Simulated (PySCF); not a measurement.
Problem. Write a Z-matrix for InChI=1S/CH3FOSi/c1-3-4-2/h1H3 as optimised with PBE0-D3(BJ)/def2-SVP. (Triplet state.)

Solution. 
Z-matrix in Å and degrees, rows numbered from 1:
```
C 
O   1  1.4123
Si  2  1.6643  1  124.99
F   3  1.6369  2  117.10  1   -90.27
H   1  1.1019  2  111.69  3   -64.26
H   1  1.0999  2  107.52  3   176.96
H   1  1.1022  2  111.77  3    57.68
```

Theory: PySCF 2.14.0, PBE0-D3(BJ)/def2-SVP geometry optimisation, gas phase.

Point group: C1 (no symmetry element, even within 0.4 Å). No frequency check. ⟨S²⟩ = 2.002 (exact for a triplet: 2.00). This triplet need not be the ground state; the singlet was not compared here. Torsions: C1–O2–Si3–F4 -90°.

On one thread, x86-64 server, no GPU, on a shared host, this took 10 s of wall time. This is the geometry optimisation.

One conformer stands for the species.


Question: Write Cartesian coordinates for InChI=1S/C5HN/c1-2-3-4-5-6/h1H as optimised with GFN2-xTB.

Answer: 
```
atom  x, y, z in Å
C1    -2.5259    0.3912    0.1410
C2    -1.3334    0.2070    0.1325
C3     0.0007    0.0013    0.1236
C4     1.2030   -0.1841    0.1174
C5     2.5421   -0.3923    0.1082
N6     3.6790   -0.5708    0.1018
H7    -3.5621    0.5526    0.1478
```

Orientation and origin are arbitrary. Atoms count from 1 in this order. The 4 C–C bonds span 1.207 Å (C1≡C2, drawn triple) to 1.355 Å (C4–C5, drawn single), a spread of 0.148 Å.

Bonds between heavy atoms (Å): C1≡C2 1.207, C2–C3 1.350, C3≡C4 1.217, C4–C5 1.355, C5≡N6 1.151.

Structure optimised with GFN2-xTB, isolated species.

Point group: C∞v (every atom within 0.08 Å of its image). No GFN2-xTB frequencies stand behind this structure, so it isn't proved a minimum.

These are computed values.


Problem. What does the PBE0-D3(BJ)/def2-SVP structure of 1,1-dibromoethene (`C=C(Br)Br`) look like in three dimensions?

Solution. 
Z-matrix in Å and degrees, rows numbered from 1:
```
C 
C   1  1.3312
Br  2  1.8795  1  122.46
Br  2  1.8797  1  122.40  3  -179.99
H   1  1.0915  2  120.37  3    -0.00
H   1  1.0918  2  120.41  3  -179.92
```

The 4 heavy atoms lie in one plane (0.000 Å rms).

The calculation used PBE0-D3(BJ)/def2-SVP geometry optimisation, gas phase (PySCF).

Point group: C2v (tolerance 0.08 Å). Whether it is a minimum is left open (no frequencies).

On an Intel Xeon 6975P-C with one thread, no GPU, on a shared host, this took 33 s of wall time and 0.44 GiB of memory at its peak. That covers the optimisation of the geometry.


Problem. Give a PBE0-D3(BJ)/def2-SVP geometry of [BCl4]- (`Cl[B-](Cl)(Cl)Cl`). (Charge -1.)

Solution. 
Z-matrix in Å and degrees, rows numbered from 1:
```
B 
Cl  1  1.8638
Cl  1  1.8634  2  109.46
Cl  1  1.8642  2  109.51  3  -119.99
Cl  1  1.8639  2  109.53  3   119.98
```

All 4 B–Cl bonds measure 1.863 to 1.864 Å. B1 (boron bonded to 4 Cl) is tetrahedral (angles from 109.4° to 109.5°).

Computed, not measured: PBE0-D3(BJ)/def2-SVP geometry optimisation, gas phase (PySCF 2.14.0).

Point group: Td (every atom within 0.08 Å of its image). PBE0-D3(BJ)/def2-SVP frequencies: not computed here. The geometry's basis has no diffuse functions, a weakness for an anion.
